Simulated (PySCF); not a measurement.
Bonds: Ge1-O2 1.747 Å, Ge1-Cl4 2.132 Å, Ge1-Cl5 2.131 Å, Ge1-Cl6 2.117 Å. O2 carries H3.

Geometry: PBE0-D3(BJ)/def2-SVP; GIAO absolute shieldings from PySCF 2.14, gas phase, non-relativistic, averaged over equivalent atoms.

At B3LYP/pcSseg-1 (pcSseg-2 on Ge) (157 basis functions, 28 s wall time on 1 thread of an AMD EPYC, shared host):
| atoms | σ (ppm) |
| --- | --- |
| Ge1 | 1212.5 |
| O2 | 211.6 |
| H3 | 28.92 |
| Cl4/Cl5/Cl6 | 752.2 |

**Question.** What do these become at PBE/pcSseg-1 (pcSseg-2 on Ge)?

**Answer.** 
| atoms | σ at PBE/pcSseg-1 (pcSseg-2 on Ge) | change |
| --- | --- | --- |
| Ge1 | 1187.5 | -25.0 |
| O2 | 197.7 | -13.9 |
| H3 | 28.60 | -0.32 |
| Cl4/Cl5/Cl6 | 721.9 | -30.3 |

The largest change is at Cl4/Cl5/Cl6 (chlorine bonded to Ge). Cost: 157 basis functions, 43 s wall time on 1 thread of an AMD EPYC, shared host.

Relativistic effects, spin–orbit coupling among them, are left out; they matter for Ge and for the light atoms bonded to it. The averaged Cl atoms aren't alike in the static structure (σ from 740 to 777 ppm); the average presumes fast exchange among these sites.
